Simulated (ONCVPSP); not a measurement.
**Scattering properties, ONCV potential for Sm**

Sm, optimised norm-conserving Vanderbilt (ONCV), made with ONCVPSP 4.0.1 (PBEsol, scalar-relativistic). Core [Kr] 4d10, reference 4f6 5s2 5p6 6s1.75 6p0.25. Waves: 5s+6s: rc 2.50 bohr, ncon 5, nbas 8, qcut 3.8 1/bohr, 2 projectors; 5p+6p: rc 2.35 bohr, ncon 5, nbas 9, qcut 6.8 1/bohr, 2 projectors; d scattering state at 0.05 Ha: rc 2.40 bohr, ncon 5, nbas 10, qcut 3.4 1/bohr, 3 projectors, debl 2.5 Ha; 4f: rc 1.15 bohr, ncon 4, nbas 8, qcut 15.2 1/bohr, 1 projector. Local part: polynomial inside 0.85 bohr (lpopt 5, dvloc0 3 Ha). Core correction: none.

The phase is arctan(r·R′/R) of the radial function R(r), unwrapped; energies in Ha, scanned from -3 to 5 Ha. A pole is an energy at which the radial function vanishes at the test radius. The pseudo phase is shifted by a multiple of π to meet the all-electron one at the reference energy, and phase errors are pseudo minus all-electron; the curves can meet again beyond the range given. Levels narrower than the energy grid can be missing from the lists of poles. Where the grid stepped over a known ghost or core level, its pole and its step of π were put in at the level’s energy.

Question: For each channel, where are the poles, and over which energies does the pseudopotential scatter like the atom?

Answer:

| channel | radius (bohr) | reference energy (Ha) | poles, all-electron | poles, pseudo | unbroken range about the reference energy with phases within 0.05 rad | phase error 1 Ha above the reference energy (rad) |
| --- | --- | --- | --- | --- | --- | --- |
| s | 2.53 | -0.14 | -1.49, 2.46 | -1.49, 2.38 | below 3.3 | -0.002 |
| p | 2.39 | -0.05 | -0.51, 4.02 | -1.05, -0.51, 4.01 | above -1.1 | +0.001 |
| d | 2.43 | 0.05 | 0.83 | 0.83 | the whole range | -0.000 |
| f | 1.16 | -0.10 | 1.23 | 1.28 | below 3.0 | +0.006 |

Note: ghosts flagged at negative energy: s at -236.6 eV, p at -28.6 eV; GHOST(+) flagged for d at 280.3 eV. A true bound ghost makes a file unfit for plane-wave use.

Phases in the d channel:

```json
{"E (Ha)": "-2.98", "all-electron": "1.358", "pseudo": "1.358"}
{"E (Ha)": "-2.54", "all-electron": "1.333", "pseudo": "1.333"}
{"E (Ha)": "-2.10", "all-electron": "1.299", "pseudo": "1.298"}
{"E (Ha)": "-1.66", "all-electron": "1.245", "pseudo": "1.245"}
{"E (Ha)": "-1.22", "all-electron": "1.147", "pseudo": "1.147"}
{"E (Ha)": "-0.78", "all-electron": "0.909", "pseudo": "0.909"}
{"E (Ha)": "-0.34", "all-electron": "-0.034", "pseudo": "-0.034"}
{"E (Ha)": "0.10", "all-electron": "-1.173", "pseudo": "-1.173"}
{"E (Ha)": "0.54", "all-electron": "-1.474", "pseudo": "-1.474"}
{"E (Ha)": "0.98", "all-electron": "-1.613", "pseudo": "-1.613"}
{"E (Ha)": "1.42", "all-electron": "-1.730", "pseudo": "-1.730"}
{"E (Ha)": "1.86", "all-electron": "-1.904", "pseudo": "-1.904"}
{"E (Ha)": "2.30", "all-electron": "-2.430", "pseudo": "-2.430"}
{"E (Ha)": "2.74", "all-electron": "-3.895", "pseudo": "-3.895"}
{"E (Ha)": "3.18", "all-electron": "-4.382", "pseudo": "-4.382"}
{"E (Ha)": "3.62", "all-electron": "-4.531", "pseudo": "-4.531"}
{"E (Ha)": "4.06", "all-electron": "-4.605", "pseudo": "-4.605"}
{"E (Ha)": "4.50", "all-electron": "-4.653", "pseudo": "-4.653"}
{"E (Ha)": "4.94", "all-electron": "-4.689", "pseudo": "-4.689"}
```

The ONCVPSP run behind this needed 7.4 s of wall time on one thread (processor not recorded).
